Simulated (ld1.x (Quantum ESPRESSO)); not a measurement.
**Pseudopotential generation for mendelevium (Md): TM, PBE, fully relativistic.**

ld1.x (Quantum ESPRESSO) 7.5 input, shortened:

```
&input
   title='Md', zed=101., rel=2, dft='PBE', iswitch=3,
   config='[Rn] 5f13 6d0.5 7s1.5 7p0', rel_dist='average'
 /
 &inputp
   pseudotype=2, tm=.true., lloc=-1, rcloc=1.70,
   nlcc=.true., new_core_ps=.true., rcore=0.65
 /
4
6S  1  0   2.00   0.00  1.85  1.85  0.0
6P  2  1   6.00   0.00  1.70  1.70  0.0
6D  3  2   0.50   0.00  3.00  3.00  0.0
5F  4  3  13.00   0.00  1.20  1.20  0.0
 &test
   configts(1)='5f13 6s2 6p6 6d0.5 7s1.5 7p0'
 /
```

Open shells are filled in proportion to 2j + 1 (rel_dist='average').

Occupied shells without a wave of their own: 7s. They enter only through the test configuration that unscreens the potential, and ld1.x also counts them in the model core charge.

All-electron outer shells of the reference configuration (PBE, scalar-relativistic, ld1.x):

```csv
shell,level (eV),outermost node (bohr),outermost maximum (bohr)
5p,-292.35,0.35,0.60
5d,-141.67,0.37,0.67
6s,-62.17,0.65,1.12
6p,-25.42,0.75,1.38
5f,-5.55,0.36,0.81
7s,-4.25,1.47,3.15
7p,-0.98,1.97,5.07
6d,-0.55,0.89,2.45
```

Calculated quality:

```
Configuration tests : 2 of 7 tests not solved or not reliable; not counted: 5f13 6s2 6p6 6d0 7s0 7p1 (solver errors, printed error -8.5 eV); 5f13 6s2 6p6 6d0 7s0 7p2 (solver errors, printed error -4769 eV)
```

A Bessel basis up to 400 Ry misses an occupied level by 0.07 Ry, so cutoffs and ghosts were not judged. The potential misses its own reference levels by up to 0.4 eV. ld1.x takes every shell without a wave as core, so the model core holds the 7s electrons as well and exchange and correlation see them twice. This cancels in the reference configuration, but the file is broken for other ones, and its errors say nothing about a proper core correction.

Generation and tests took about 5.1 s on one core of a shared server CPU.
